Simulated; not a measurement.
Reaction (ligand exchange at a B–C bond): `B/C=N/C` + `CB[SiH2]S` → `BS[SiH2]BC` + `C=NC`

Gas-phase electronic energies from the program, PBE0-D4/def2-TZVP geometries. CCSD(T)/CBS adds triple-zeta CCSD(T) − MP2 to the extrapolated MP2 energy (def2 sets, frozen cores). Functionals use def2-TZVPP. Each species was taken in one conformer, which may not be the lowest.

Problem. Is it downhill or uphill in electronic energy at CCSD(T)/CBS, and by how much? (Estimate.)

Solution. The program gave: Downhill: ΔE = -0.91 eV.

Problem. What do these levels give: PBE-D4, ωB97X-V, PBE0, HF/CBS(def2), MP2/CBS(def2), CCSD/CBS(def2)? (Estimate.)

Solution. The program gave: PBE-D4 -0.96, ωB97X-V -0.88, PBE0 -0.91, HF/CBS(def2) -0.75, MP2/CBS(def2) -0.96, CCSD/CBS(def2) -0.88 eV.

Largest T1 diagnostic among the species: 0.014.

The D4 term adds −0.04 eV with B3LYP and −0.02 eV with PBE0; it sums over pairs of atoms, weighted by their polarisabilities, and B3LYP, whose exchange is more repulsive, gets the larger term. In def2-TZVPP, CCSD(T) changes the Hartree–Fock value by −0.16 eV (the triples alone add −0.04 eV) and MP2 changes it by −0.20 eV.

B3LYP here is the variant with VWN-RPA as its local correlation; programs differ in this.

Wall times of runs on species here (8 to 13 atoms): PBE-D4/def2-TZVPP single point (4 runs), 1.7 to 5.5 s each; CCSD(T)/def2-TZVPP single point (4 runs), 21 s to 6 min each. They ran on 2 to 4 threads of Arm Neoverse N1 or Arm Neoverse V2 (where recorded). Some hosts were shared, so the times are rough. The program was a development build.
